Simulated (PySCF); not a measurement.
Al(H)(Me)2(OH2) (C2H9AlO), SMILES O.[CH3][AlH][CH3] (of its parts, which are bonded in the computed structure), neutral, multiplicity 1. Atoms are numbered in the order given.

```xyz
13

Al     0.3948    -0.2628    -0.2046
H      1.7946    -0.0786    -0.9840
C      0.4654    -0.3864     1.7712
H      1.2093     0.2873     2.2344
H      0.7454    -1.4084     2.0845
H     -0.5124    -0.1832     2.2465
C     -1.0771    -1.1644    -1.1508
H     -2.0468    -1.0259    -0.6408
H     -0.9009    -2.2541    -1.2047
H     -1.1963    -0.8142    -2.1909
O     -0.1171     1.7285    -0.2955
H     -0.1268     2.1307     0.5851
H      0.5090     2.2389    -0.8288
```

Geometry optimised at ωB97X-D3(BJ)/def2-SVP. The structure was generated by enumeration; whether it is a known compound was not checked.

Calculation: B3LYP/pcSseg-1 (PySCF).

GIAO shieldings, no solvent; atoms listed in one row are averaged. δ = σ(ref) − σ: ¹H against TMS (σ = 31.68 ppm); ¹³C against TMS (σ = 181.3 ppm); ¹⁷O against H2O (σ = 333.8 ppm), references at their B3LYP-D3(BJ)/def2-TZVP geometries, non-relativistic.

Computed chemical shifts:
| nucleus | atoms | count | δ (ppm) |
|---|---|---|---|
| ¹H | H2 | 1 | 4.61 |
| ¹H | H13 | 1 | 3.17 |
| ¹H | H12 | 1 | 2.70 |
| ¹H | H8, H9, H10 | 3 | -0.28 |
| ¹H | H4, H5, H6 | 3 | -0.40 |
| ¹³C | C3, C7 | 2 | -8.0 |
| ¹⁷O | O11 | 1 | 34.5 |
